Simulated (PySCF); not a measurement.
F2GaH4N, neutral, multiplicity 1. Atoms are numbered in the order given.

```xyz
8

Ga     0.2612     0.3453     0.0000
H      0.5185     1.8775     0.0000
F      0.5657    -0.6142     1.4642
F      0.5657    -0.6142    -1.4642
N     -1.7821    -0.1124     0.0000
H     -2.4638     0.6467     0.0000
H     -1.9293    -0.6934     0.8287
H     -1.9293    -0.6934    -0.8287
```
Charge 0, spin multiplicity 1.

Geometry: ωB97X-D3(BJ)/def2-SVP.

Method: PBE/def2-TZVP (PySCF).

Isolated molecule, no solvent.

### Question
Estimate the frontier levels, gap, dipole moment and polarisability. (The exact figures need the calculation; the answer reports its results.)

### Answer

```json
{
 "highest_occupied_level": "-7.35 eV",
 "lowest_empty_level": "-1.08 eV",
 "orbital_gap": "6.27 eV",
 "dipole_moment": "5.76 D",
 "quadrupole, principal values (traceless, Buckingham form, about the centre of nuclear charge)": "-10.47, -3.61, 14.08 D·Å",
 "mean_static_polarisability": "37.6 bohr³ (5.57 Å³)",
 "polarisability_principal_values": "35.6, 36.5, 40.7 bohr³"
}
```
